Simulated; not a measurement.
CH₄BClSe, SMILES `C[Se]BCl`. Charge 0, multiplicity 1.

```xyz
8

C    -0.891   -0.808   -0.663
Se   -0.091   -0.578    1.102
B     1.023    0.928    0.764
Cl    2.004    1.583    2.050
H    -1.970   -0.709   -0.572
H    -0.498   -0.046   -1.332
H    -0.638   -1.800   -1.033
H     1.060    1.430   -0.316
```

(1) List the harmonic frequencies (cm⁻¹, unscaled) at PBE0-D4/def2-TZVP. (An estimate is asked.)

(2) Is this a minimum?

(3) Give the ideal-gas thermochemistry at 298.15 K and 1 bar (rigid rotor, harmonic oscillator; point group Cs, symmetry number 1).

(4) And at 400, 500, 600, 800 and 1000 K?

## Answers

(1) The program gave: 60, 150, 157, 257, 610, 667, 747, 866, 925, 928, 1063, 1309, 1458, 1470, 2655, 3083, 3184, 3192.

(2) Yes, all 18 modes are real.

(3) Zero-point energy 136.3 kJ/mol; H(298) − E = 154.5 kJ/mol; entropy 337.2 J/(mol·K), of which translation 170.6, rotation 112.4, vibration 54.2; G(298) − E = 53.9 kJ/mol. Modes under 100 cm⁻¹ are hindered rotations or soft bends, so the harmonic entropy is rough.

(4) 
| T (K) | H − E (kJ/mol) | S (J/mol/K) | G − E (kJ/mol) |
| --- | --- | --- | --- |
| 400 | 163.8 | 364.2 | 18.2 |
| 500 | 174.3 | 387.6 | -19.4 |
| 600 | 185.9 | 408.6 | -59.3 |
| 800 | 211.4 | 445.2 | -144.8 |
| 1000 | 239.2 | 476.2 | -237.0 |

Wall-clock times of runs on this molecule (8 atoms): PBE0-D4/def2-TZVP relaxation, 76 s; PBE0-D4/def2-TZVP vibrational analysis, 91 s. They ran on 4 threads of Arm Neoverse V1. The hosts were shared with other jobs. The program was a development build.
